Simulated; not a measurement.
Program: an electronic-structure code.

input.yaml

```yaml
crystal:
  periodic: [false, false, false]
  atoms:
    - { symbol: C, position_ang: [-1.041548, -0.51747, 1.093986] }
    - { symbol: "N", position_ang: [-0.22788, 0.280947, 0.127179] }
    - { symbol: C, position_ang: [0.94125, -0.493142, -0.374726] }
    - { symbol: "N", position_ang: [1.859179, -0.819857, 0.798701] }
    - { symbol: Si, position_ang: [-1.080523, 1.287107, -1.042946] }
    - { symbol: F, position_ang: [-0.040393, 2.467632, -1.503541] }
    - { symbol: H, position_ang: [-1.777029, 0.139752, 1.590653] }
    - { symbol: H, position_ang: [-1.592642, -1.361267, 0.622482] }
    - { symbol: H, position_ang: [-0.365325, -0.942078, 1.857083] }
    - { symbol: H, position_ang: [1.437303, 0.121078, -1.164262] }
    - { symbol: H, position_ang: [0.664164, -1.473577, -0.834597] }
    - { symbol: H, position_ang: [2.719127, -1.254092, 0.349899] }
    - { symbol: H, position_ang: [2.219523, 0.12678, 1.117713] }
    - { symbol: H, position_ang: [-2.245871, 1.822446, -0.367913] }
    - { symbol: H, position_ang: [-1.491135, 0.565041, -2.240209] }
basis:
  gaussian: { orbitals: STO-3G }
hamiltonian:
  xc: b3lyp
  dispersion: d4
md:
  timestep: 0.5
  n_steps: 25
  ensemble: nvt_langevin
  initial_velocities: maxwell_boltzmann
  seed: 87914
  masses: [{ species: H, mass: 10.0 }]
scf:
  lower_state_search: "off"
```

Run as:

```bash
$ dft run input.yaml --threads 1 --pin off --max-ram 2048MiB --backend cpu --events-out ev --progress --plain --runs-dir out
```

**Question.** Does this input run?

**Answer.** The input was rejected before any iteration.

```
Error: invalid value for `md.temperature`: is required — the nvt_* ensembles, npt_langevin and the maxwell_boltzmann velocity draw need a target temperature in K
```

Time and hardware: the B3LYP-D4/STO-3G dynamics run behind this (15 atoms in its input) lasted 0.03 s of wall time on one thread of Arm Neoverse V1. The host was shared, and the program was a development build.
